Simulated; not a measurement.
A nudged elastic band was laid between two geometries of AlClH₆OSi (10 atoms, charge 0, multiplicity 1).

Theory: RKS PBE0-D4/def2-SVP.

```yaml
movable_images: 5
climbing_image: yes
spring: 5.0 eV/Å²
optimiser: quadratic models (default)
start_path: through a guess of the saddle point
force_threshold: 0.05 eV/Å
iteration_limit: 50
end_points: relaxed
```

First end point:

```xyz
10
Properties=species:S:1:pos:R:3
Si 0.246 0.077 0.380
H 0.854 0.833 1.513
H 1.138 0.106 -0.799
H -1.131 0.553 0.124
Cl -0.985 -2.024 -1.651
O 0.207 -1.538 1.032
Al -0.344 -3.168 0.077
H 1.017 -3.966 -0.114
H -1.514 -3.729 0.997
H 0.482 -1.623 1.955
```

Last end point:

```xyz
10
Properties=species:S:1:pos:R:3
Si -0.092 -0.622 -0.194
H 1.050 0.912 2.319
H 1.105 0.057 -0.746
H -1.147 0.338 0.211
Cl -0.932 -1.776 -1.808
O 0.197 -1.842 0.838
Al -0.313 -3.423 0.214
H 0.819 -4.339 -0.405
H -1.727 -3.940 0.699
H 1.009 0.154 2.386
```

What changes between the two ends?

Bonds broken: Si1–H2, O6–H10. Bonds formed: Si1–Cl5, H2–H10. AlClH6OSi becomes AlClH4OSi + H2.

What energy profile does the band end with?

It converged. The highest image is number 2 of 0 to 6, 36.3 kcal/mol above the first end and 26.4 kcal/mol above the last; the last end lies 10.0 kcal/mol above the first. A vibrational analysis at the climbing image gives one clearly imaginary mode, 1444i cm⁻¹: a first-order saddle point. The orbitals stay closed-shell, which can raise the energy where a bond breaks towards radicals; this wasn't checked here.

```tsv
image	path coordinate (Å)	energy (kcal/mol)	Si1–H2 (Å)	O6–H10 (Å)	Si1–Cl5 (Å)
0	0.00	0.0	1.49	0.97	3.17
1	0.68	9.2	1.52	0.97	2.71
2	1.37	36.3	1.74	1.25	2.36
3	1.82	21.7	2.05	1.68	2.22
4	2.28	13.1	2.42	2.03	2.17
5	2.74	10.4	2.78	2.38	2.16
6	3.20	10.0	3.16	2.65	2.15
```

What is the geometry of the highest image?


```xyz
10
Properties=species:S:1:pos:R:3
Si 0.039 -0.267 0.134
H 0.771 0.334 1.589
H 1.115 0.221 -0.754
H -1.190 0.543 0.262
Cl -0.857 -1.759 -1.458
O 0.255 -1.666 1.079
Al -0.259 -3.244 0.262
H 0.984 -4.096 -0.223
H -1.581 -3.847 0.888
H 0.691 -0.699 1.733
```

What are the harmonic wavenumbers there?

1444i, 94, 250, 328, 335, 352, 422, 529, 559, 633, 655, 773, 823, 826, 901, 951, 1046, 1198, 1832, 1934, 1957, 1962, 2298, 2328 cm⁻¹.

The band took 22 iterations and of the order of 14 core-minutes.

Time of the run: 7.4 min on 2 threads of Intel(R) Xeon(R) Platinum 8259CL CPU @ 2.50GHz (Skylake/Cascade Lake), with other jobs on the host, peak memory 0.24 GiB.
